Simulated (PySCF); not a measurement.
Species: 2-ethylthiophene, C₆H₈S.
SMILES with atom numbers: `[CH3:1][CH2:2][c:3]1[cH:4][cH:5][cH:6][s:7]1` (hydrogens: H8, H9, H10 on C1; H11, H12 on C2; H13 on C4; H14 on C5; H15 on C6)

The same species was optimised twice, with GFN2-xTB and with PBE0-D3(BJ)/def2-SVP (PySCF), and the same property calculations (PySCF, gas phase) were run on both structures.

```json
{"coordinate": "C5–C6 (Å)", "GFN2-xTB": "1.355", "PBE0-D3(BJ)/def2-SVP": "1.369", "change": "+0.014"}
{"coordinate": "C3–C4 (Å)", "GFN2-xTB": "1.359", "PBE0-D3(BJ)/def2-SVP": "1.373", "change": "+0.014"}
{"coordinate": "C4–C5 (Å)", "GFN2-xTB": "1.415", "PBE0-D3(BJ)/def2-SVP": "1.424", "change": "+0.009"}
{"coordinate": "C2–C3 (Å)", "GFN2-xTB": "1.490", "PBE0-D3(BJ)/def2-SVP": "1.496", "change": "+0.006"}
{"coordinate": "C3–S7 (Å)", "GFN2-xTB": "1.736", "PBE0-D3(BJ)/def2-SVP": "1.732", "change": "-0.004"}
{"coordinate": "C1–C2 (Å)", "GFN2-xTB": "1.530", "PBE0-D3(BJ)/def2-SVP": "1.526", "change": "-0.004"}
{"coordinate": "C6–S7 (Å)", "GFN2-xTB": "1.721", "PBE0-D3(BJ)/def2-SVP": "1.719", "change": "-0.002"}
{"coordinate": "C1–C2–C3 (°)", "GFN2-xTB": "111.3", "PBE0-D3(BJ)/def2-SVP": "113.8", "change": "+2.5"}
{"coordinate": "C3–S7–C6 (°)", "GFN2-xTB": "91.3", "PBE0-D3(BJ)/def2-SVP": "92.5", "change": "+1.2"}
{"coordinate": "C2–C3–S7 (°)", "GFN2-xTB": "120.5", "PBE0-D3(BJ)/def2-SVP": "121.1", "change": "+0.6"}
{"coordinate": "C4–C3–S7 (°)", "GFN2-xTB": "110.8", "PBE0-D3(BJ)/def2-SVP": "110.2", "change": "-0.6"}
{"coordinate": "C5–C6–S7 (°)", "GFN2-xTB": "112.0", "PBE0-D3(BJ)/def2-SVP": "111.4", "change": "-0.6"}
{"coordinate": "C4–C5–C6 (°)", "GFN2-xTB": "112.5", "PBE0-D3(BJ)/def2-SVP": "112.4", "change": "-0.1"}
{"coordinate": "C3–C4–C5 (°)", "GFN2-xTB": "113.3", "PBE0-D3(BJ)/def2-SVP": "113.4", "change": "+0.1"}
{"coordinate": "C2–C3–C4 (°)", "GFN2-xTB": "128.7", "PBE0-D3(BJ)/def2-SVP": "128.6", "change": "-0.1"}
{"coordinate": "C1–C2–C3–C4 (°)", "GFN2-xTB": "107", "PBE0-D3(BJ)/def2-SVP": "107", "change": "0"}
```

Rotational constants: A = 4429, B = 1759, C = 1382 MHz (GFN2-xTB) against A = 4451, B = 1717, C = 1354 MHz (PBE0-D3(BJ)/def2-SVP). Point groups within 0.08 Å: C1 and C1.

On the GFN2-xTB structure: lowest singlet, TDDFT (eV) 5.61 [CAM-B3LYP/def2-SVPD]; lowest triplet, Tamm–Dancoff (eV) 3.70 [CAM-B3LYP/def2-SVPD]; isotropic polarisability (au) 85.9 [CAM-B3LYP/def2-SVPD]; HOMO (eV) -7.82 [CAM-B3LYP/def2-SVPD]; LUMO (eV) 0.71 [CAM-B3LYP/def2-SVPD]; dipole (D) 0.72 [CAM-B3LYP/def2-SVPD]; HOMO (eV) -6.58 [PBE0/pcSseg-1]; LUMO (eV) -0.28 [PBE0/pcSseg-1]; dipole (D) 0.71 [PBE0/pcSseg-1]; GIAO shielding of C1 (ppm) 163.5 [PBE0/pcSseg-1]; GIAO shielding of C2 (ppm) 157.8 [PBE0/pcSseg-1]; GIAO shielding of C3 (ppm) 27.6 [PBE0/pcSseg-1]; GIAO shielding of C4 (ppm) 59.1 [PBE0/pcSseg-1]; GIAO shielding of C5 (ppm) 56.3 [PBE0/pcSseg-1]; GIAO shielding of C6 (ppm) 54.5 [PBE0/pcSseg-1]; GIAO shielding of S7 (ppm) 281.2 [PBE0/pcSseg-1].

Task: What do these properties become on the PBE0-D3(BJ)/def2-SVP structure?

Result: 
```
                                    property                level  on GFN2-xTB  on PBE0-D3(BJ)/def2-SVP  change
                  lowest singlet, TDDFT (eV)  CAM-B3LYP/def2-SVPD         5.61                     5.58   -0.03
           lowest triplet, Tamm–Dancoff (eV)  CAM-B3LYP/def2-SVPD         3.70                     3.65   -0.05
               isotropic polarisability (au)  CAM-B3LYP/def2-SVPD         85.9                     87.3    +1.4
                                   HOMO (eV)  CAM-B3LYP/def2-SVPD        -7.82                    -7.82    0.00
                                   LUMO (eV)  CAM-B3LYP/def2-SVPD         0.71                     0.66   -0.05
                                  dipole (D)  CAM-B3LYP/def2-SVPD         0.72                     0.70   -0.02
energy, GFN2-xTB geometry as zero (kcal/mol)  CAM-B3LYP/def2-SVPD          0.0                     -0.9    -0.9
                                   HOMO (eV)        PBE0/pcSseg-1        -6.58                    -6.59   -0.01
                                   LUMO (eV)        PBE0/pcSseg-1        -0.28                    -0.33   -0.05
                                  dipole (D)        PBE0/pcSseg-1         0.71                     0.69   -0.02
energy, GFN2-xTB geometry as zero (kcal/mol)        PBE0/pcSseg-1          0.0                     -0.6    -0.6
                  GIAO shielding of C1 (ppm)        PBE0/pcSseg-1        163.5                    162.8    -0.7
                  GIAO shielding of C2 (ppm)        PBE0/pcSseg-1        157.8                    157.0    -0.8
                  GIAO shielding of C3 (ppm)        PBE0/pcSseg-1         27.6                     28.1    +0.5
                  GIAO shielding of C4 (ppm)        PBE0/pcSseg-1         59.1                     55.5    -3.6
                  GIAO shielding of C5 (ppm)        PBE0/pcSseg-1         56.3                     53.5    -2.8
                  GIAO shielding of C6 (ppm)        PBE0/pcSseg-1         54.5                     52.3    -2.2
                  GIAO shielding of S7 (ppm)        PBE0/pcSseg-1        281.2                    276.5    -4.7
```

The heavy atoms differ by 0.025 Å rms after alignment. Among bonds between heavy atoms C3–C4 and C5–C6 change most and about equally (+0.014 Å). Changes are differences of the printed values. Neither structure is proved a minimum here.

Conformer computed: `[CH3:1][CH2:2][c:3]1[cH:4][cH:5][cH:6][s:7]1`: C1–C2–C3–C4 107°.

Wall time of the runs with 15 atoms in the input: PBE0/pcSseg-1 NMR shielding (2 runs), 19 to 29 s each; PBE0-D3(BJ)/def2-SVP geometry optimisation, 48 s; TDDFT CAM-B3LYP/def2-SVPD (2 runs), 44 s to 1.9 min each. They ran on one thread (processor not recorded). This isn't a like-for-like benchmark.
